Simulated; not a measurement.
Input for the program:
Input:
```yaml
crystal:
  periodic: [false, false, false]
  atoms:
    - {symbol: Si, position_ang: [1.58968807, -0.31912383, 0.11186273]}
    - {symbol: O, position_ang: [0.01128648, 0.04259495, -0.05898121]}
    - {symbol: Si, position_ang: [-1.59905322, 0.28377995, -0.06292207]}
    - {symbol: H, position_ang: [1.94507558, -0.84035872, -1.22785096]}
    - {symbol: H, position_ang: [2.21573731, 1.02067942, 0.19327172]}
    - {symbol: H, position_ang: [1.73660238, -1.21029802, 1.25307240]}
    - {symbol: H, position_ang: [-2.17744350, -0.45342710, 1.05068702]}
    - {symbol: H, position_ang: [-1.97801718, -0.12352865, -1.43555598]}
    - {symbol: H, position_ang: [-1.70113435, 1.76098778, -0.04694370]}
basis:
  gaussian:
    orbitals: def2-SVPD
hamiltonian:
  xc: pbe
total_charge: 1
magnetization: {spin_polarized: true, initial_magnetization: 1}
```

**Question.** What is the computed <S^2> (PBE/def2-SVPD)?

**Answer.** 0.753

**Question.** Predict the number of basis functions from PBE/def2-SVPD.

**Answer.** 119

**Question.** What is the computed total energy (PBE/def2-SVPD)?

**Answer.** -656.8638 Eh

**Question.** Roughly what does it cost on one core?

**Answer.** very roughly 17 core-seconds.
